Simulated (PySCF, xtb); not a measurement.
Te(Et)(SMe) (C₃H₈STe), SMILES CC[Te]SC.

Geometry: PBE-D3(BJ)/def2-SVP. The def2 effective core potentials stand for the cores of Te; spin–orbit coupling is left out. One conformer was computed; it need not be the lowest.

Computed with PySCF with IEF-PCM-B3LYP/def2-SVP.

The values are the electrostatic part of the solvation free energy, E(continuum) − E(gas) at the gas-phase geometry, in a cavity of scaled van der Waals radii (PySCF's table); cavitation and dispersion terms are not included. In vacuum the orbital gap is 4.34 eV. The dipole moment in vacuum is 1.76 D.

```csv
solvent,ε,ΔG(elec) (kcal/mol),dipole (D),gap (eV)
water,78.36,-3.1,2.48,4.43
n-hexane,1.88,-1.1,1.99,4.37
acetonitrile,35.69,-3.0,2.45,4.43
```

For comparison, GFN2-xTB/ALPB(water) (xtb, at the GFN2-xTB geometry, all terms of that model) gives -1.2 kcal/mol.
